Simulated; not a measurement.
Task: At4+, 81 electrons, occupied as [Xe] 4f14 5d10 6p3 (not the ground configuration). All-electron calculation, non-relativistic Kohn-Sham, BLYP, spin-polarised, spherical densities, point nucleus; open shells are filled with parallel spins first (spin-orbit coupling, left out, can overturn this in heavy ions); relativity is left out, which matters for an element this heavy. Program: a radial shooting solver on a logarithmic mesh with Libxc functionals. Some entries of the table are withheld. Estimate them.

orbital,occ.,eigenvalue (hartree),<r^2> (bohr^2),<r> (bohr)
1s up,1,-3131.286,0.0004233,0.01780
1s down,1,-3131.283,0.0004233,0.01780
2s up,1,-533.7264,0.006544,0.07474
2s down,1,-533.7252,0.006544,0.07474
2p up,3,-514.8252,0.004816,0.06309
2p down,3,-514.8229,0.004816,0.06309
3s up,1,-130.6925,0.03999,0.1874
3s down,1,-130.6907,0.03999,0.1874
3p up,3,-121.6168,0.03664,0.1781
3p down,3,-121.6146,0.03664,0.1781
3d up,5,-104.6628,0.02797,0.1549
3d down,5,-104.6608,0.02797,0.1549
4s up,1,-31.43513,0.1860,0.4066
4s down,1,-31.43178,0.1860,0.4066
4p up,3,-27.38703,0.1887,0.4081
4p down,3,-27.38344,0.1887,0.4081
4d up,5,-19.88557,0.1927,0.4093
4d down,5,-19.88177,0.1927,0.4093
4f up,7,-9.63731,0.1982,0.4094
4f down,7,-9.63328,0.1981,0.4094
5s up,1,(1),0.8637,0.8791
5s down,1,(2),0.8627,0.8787
5p up,3,-5.59654,0.9755,0.9319
5p down,3,-5.58606,0.9727,0.9308
5d up,5,-3.19922,1.370,(3)
5d down,5,-3.18212,1.352,(4)
6p up,3,(5),5.432,2.211
6p down,0,(6),5.500,2.222

Result: 
(1) 5s up eigenvalue (hartree): -7.02826
(2) 5s down eigenvalue (hartree): -7.01851
(3) 5d up <r> (bohr): 1.096
(4) 5d down <r> (bohr): 1.090
(5) 6p up eigenvalue (hartree): -1.58756
(6) 6p down eigenvalue (hartree): -1.50498

Run time: the run behind this took 0.22 s on one thread (processor not recorded).
